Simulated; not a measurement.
Question: The mendelevium ion Md26+, configuration [Kr] 4d10 4f14 5p6 5d7 6p2 (not the ground configuration). All-electron calculation, scalar-relativistic Kohn-Sham, revPBE, spin-unpolarised, spherical densities, point nucleus. Program: a radial shooting solver on a logarithmic mesh with Libxc functionals. Some entries of the table are withheld. Estimate them.

orbital,occ.,eigenvalue (eV),r(max) (bohr),<r^2> (bohr^2)
1s,2,-147432.8,0.006740,(1)
2s,2,-29195.67,0.04142,0.002916
2p,6,-23428.29,0.03660,0.002774
3s,2,-8119.885,0.1182,0.01873
3p,6,-6553.940,(2),0.02102
3d,10,-5405.316,0.1016,0.01766
4s,2,-2690.164,0.2616,0.08421
4p,6,-2178.490,0.2845,0.1010
4d,10,-1738.893,0.2864,0.1083
4f,14,-1300.384,0.2435,0.1001
5p,6,-943.2382,0.5786,0.3906
5d,7,-774.8282,0.6253,0.4649
6p,2,-524.2953,1.043,1.165

Answer: 
(1) 1s <r^2> (bohr^2): 0.0001975
(2) 3p r(max) (bohr): 0.1236

The run behind this took 0.21 s (wall time) on one thread (processor not recorded).
